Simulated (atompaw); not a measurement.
# holmium (Ho): PAW (atompaw) pseudisation with PBE, scalar-relativistic reference atom.

The input file (atompaw 4.2.0.5):

```
Ho 67
GGA-PBE scalarrelativistic loggrid 2001 logderivrange -6 5 276
6 6 5 4 0 0
6 0 1.5
6 1 0
5 2 1
4 3 10
0 0 0
c
c
c
c
v
v
c
c
c
v
v
c
c
v
c
2
3.00 2.20 2.65 2.75
n
n
y
1
n
custom polynom2 7 10 vanderbiltortho sinc
bessel
2.35
3.00
2.30
3.00
3.00
3.00
PWSCFOUT
UPFDX 0.0125d0 UPFXMIN -7.d0 UPFZMESH 67.d0
END
```

Command:

```bash
atompaw < Ho.input > Ho.log
```

Output (summary file):

```
Completed calculations for Ho (AE)

 Exchange-correlation type: GGA, Perdew-Burke-Ernzerhof

 Radial integration grid is logarithmic
 r0 =   1.0133651E-04 h =   6.7895459E-03   n =      2001 rmax =   8.0000000E+01

 Scalar relativistic calculation

 AEatom converged in  32 iterations
   nz     =  67.00
   delta  =       1.371697560922E-15

 All Electron Orbital energies:
  n  l      occupancy      energy
  1  0      2.0000000E+00 -4.0799591E+03
  2  0      2.0000000E+00 -6.8306005E+02
  3  0      2.0000000E+00 -1.5319423E+02
  4  0      2.0000000E+00 -3.0881302E+01
  5  0      2.0000000E+00 -4.2262816E+00
  6  0      1.5000000E+00 -5.0824140E-01
  2  1      6.0000000E+00 -6.0515614E+02
  3  1      6.0000000E+00 -1.2939309E+02
  4  1      6.0000000E+00 -2.3040569E+01
  5  1      6.0000000E+00 -2.3687357E+00
  6  1      0.0000000E+00 -2.5715442E-01
  3  2      1.0000000E+01 -9.9212371E+01
  4  2      1.0000000E+01 -1.2451930E+01
  5  2      1.0000000E+00 -3.7201769E-01
  4  3      1.0000000E+01 -9.1482612E-01

 Total energy
   Total                    :   -25232.15129805175820

 ---
 Completed calculations for Ho (SC)

 Exchange-correlation type: GGA, Perdew-Burke-Ernzerhof

 Radial integration grid is logarithmic
 r0 =   1.0133651E-04 h =   6.7895459E-03   n =      2001 rmax =   8.0000000E+01

 Scalar relativistic calculation

 SCatom converged in   4 iterations
   nz     =  67.00
   delta  =       1.802668460254E-15

 Valence Electron Orbital energies:
  n  l      occupancy      energy
   5  0      2.0000000E+00 -4.2262816E+00
   6  0      1.5000000E+00 -5.0824140E-01
   5  1      6.0000000E+00 -2.3687357E+00
   6  1      0.0000000E+00 -2.5715442E-01
   5  2      1.0000000E+00 -3.7201769E-01

 Total energy
   Total                    :   -25232.15129806625919
   Valence                  :     -602.26406767385299

 PAW parameters:
       lmax =            2
         rc =    3.0121183536756688
        irc =         1518
   rc_shape =    2.2040843455735168
    rc_vloc =    2.6655952850162854
    rc_core =    2.7576432014777938
   Vloc: truncated form - Vps(r)=A.sin(qr)/r for r<rc
   Projector type: improved polynomial pseudization + Vanderbilt ortho.
   Sinc^2 compensation charge shape zeroed at   2.2041E+00

 Number of basis functions     6
 No.   n  nodes  l      Energy         Cp coeff         Occ
  1    5    4    0   -0.4226282E+01 -0.1978991E+01  0.2000000E+01
  2    6    5    0   -0.5082414E+00  0.8764246E+01  0.1500000E+01
  3    5    3    1   -0.2368736E+01 -0.1063780E+01  0.6000000E+01
  4    6    4    1   -0.2571544E+00  0.2120334E+02  0.0000000E+00
  5    5    2    2   -0.3720177E+00  0.5703536E+01  0.1000000E+01
  6  999    3    2    0.1000000E+01 -0.5096494E+01  0.0000000E+00

 Eigenvalues of overlap operator (in the basis of projectors):
    1        7.62213932E-01
    2        9.63135697E-01
    3        3.16337459E+00
    4        7.26527831E+01
    5        2.09522689E+02
    6        4.89205371E+02

 Orbital leakage outside PAW augmentation regions
   orb  is_core?  %out_of_sphere
   1 0    T           0.00
   2 0    T          -0.00
   3 0    T          -0.00
   4 0    T           0.00
   5 0    F           0.15
   6 0    F          67.82
   2 1    T           0.00
   3 1    T          -0.00
   4 1    T           0.00
   5 1    F           1.20
   6 1    F          89.22
   3 2    T          -0.00
   4 2    T           0.00
   5 2    F          31.81
   4 3    T           0.27

 Summary of PAW energies
   Total valence energy     :   -602.26407086709526
   Smooth energy            :     26.31571342588068
   One center               :   -628.57978429297589
   Smooth kinetic           :     10.76600279837612
   Vloc energy              :     10.52794748985278
   Smooth exch-corr         :     -5.54173889779053
   One-center xc            :   -534.04509710369530
```

The run took about 13 s on one core of a shared server CPU.
